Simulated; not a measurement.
Reaction (ligand exchange at the Si–N bond): `CN([SiH2]F)[SiH](O)O` + CH₃SH → `CS[SiH](O)O` + `CN[SiH2]F`

Gas-phase electronic energies from the program, PBE0-D4/def2-TZVP geometries. CCSD(T)/CBS adds triple-zeta CCSD(T) − MP2 to the extrapolated MP2 energy (def2 sets, frozen cores). This one scheme is used for every species. DFT in def2-TZVPP. Each species was taken in one conformer, which may not be the lowest.

```csv
species,PBE-D4 energy (Eh)
`CN([SiH2]F)[SiH](O)O`,-926.67219
CH₃SH,-438.49793
`CS[SiH](O)O`,-879.55975
`CN[SiH2]F`,-485.61194
```

Problem. Work out ΔE.

Solution. ΔE = (-879.55975) + (-485.61194) − (-926.67219) − (-438.49793) = -0.00157 Eh = -4.1 kJ/mol. CCSD(T)/CBS gives +6.5 kJ/mol.

Largest T1 diagnostic among the species: 0.012.

From PBE to PBE0 (25 % exact exchange), in def2-TZVPP and without D4, ΔE moves by +4.1 kJ/mol. The D4 term adds +6.6 kJ/mol with B3LYP and +3.8 kJ/mol with PBE0; it sums over pairs of atoms, weighted by their polarisabilities, and B3LYP, whose exchange is more repulsive, gets the larger term.

B3LYP here is the variant with VWN-RPA as its local correlation; programs differ in this.

Wall-clock times of runs on species here: PBE0-D4/def2-TZVP vibrational analysis (2 runs), 7.5 s to 3.2 min each. They ran on 2 to 4 threads of AMD EPYC 7R13 or Intel Xeon 6975P-C. Shared hosts; development build.
